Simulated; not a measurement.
Cost and result up the ladder for NiI2(py)2 (C10H10I2N2Ni) (25 atoms). Total charge 0; singlet. Geometry: PBE-D4/def2-SVP.

Cartesian coordinates in Å:
```
C 1.0184 0.5650 1.2366
C 1.9618 -0.0899 2.0335
C 1.5177 -0.9384 3.0580
C 0.1360 -1.0866 3.2487
C -0.7487 -0.3778 2.4309
C -0.7020 -0.8445 -1.2965
C -0.1344 -1.5234 -2.3787
C 0.4336 -0.7834 -3.4257
C 0.3983 0.6168 -3.3482
C -0.2115 1.2272 -2.2485
I -2.5113 2.5156 2.2987
I -3.1833 2.5049 -1.2279
N -0.3150 0.4305 1.4312
N -0.7467 0.5072 -1.2306
Ni -1.5303 1.3497 0.2880
H 1.3275 1.2282 0.4156
H 3.0329 0.0708 1.8451
H 2.2356 -1.4721 3.6985
H -0.2669 -1.7386 4.0369
H -1.8376 -0.4247 2.5741
H -1.1456 -1.3897 -0.4507
H -0.1432 -2.6228 -2.3913
H 0.8927 -1.2888 -4.2885
H 0.8284 1.2455 -4.1410
H -0.3064 2.3194 -2.1683
```

The program on 2 threads of AMD EPYC 7R13 on a shared host and a share (18 GiB) of an NVIDIA H100 80GB HBM3. Times are rough, and most runs start from the orbitals of an earlier one. No level here is sound enough to serve as a yardstick. Binding counts from free atoms at the same level (C triplet, I doublet, N quartet, Ni triplet, H doublet; other spins of the atoms weren't run), without zero-point energy or a counterpoise term.

In the def2 sets I takes a core potential; there is no spin–orbit coupling. Single mean-field runs in def2-TZVP are fitted with def2-universal-jkfit. No other spin state of charge 0 was run. Another isomer (singlet) lies 0.51 eV lower at PBE0-D4/def2-TZVP; other spin states weren't run for this one.

Run but left out: MP2/def2-TZVP (restricted singlet, unstable towards broken spin symmetry).

```
                         level  functions  wall time  binding energy per atom (eV)                        remarks
             PBE0-D4/def2-TZVP        577      3.6 s                          4.67  restricted SCF unstable in HF
               PBE-D4/def2-SVP        301      4.3 s                          4.92  restricted SCF unstable in HF
           r2SCAN-D4/def2-TZVP        577      4.3 s                          4.65  restricted SCF unstable in HF
PBE-D4/def2-TZVP (with forces)        577      4.3 s                          4.82                              –
              PBE0-D4/def2-SVP        301        6 s                          4.75  restricted SCF unstable in HF
              B97M-V/def2-TZVP        577      6.5 s                          4.61  restricted SCF unstable in HF
```
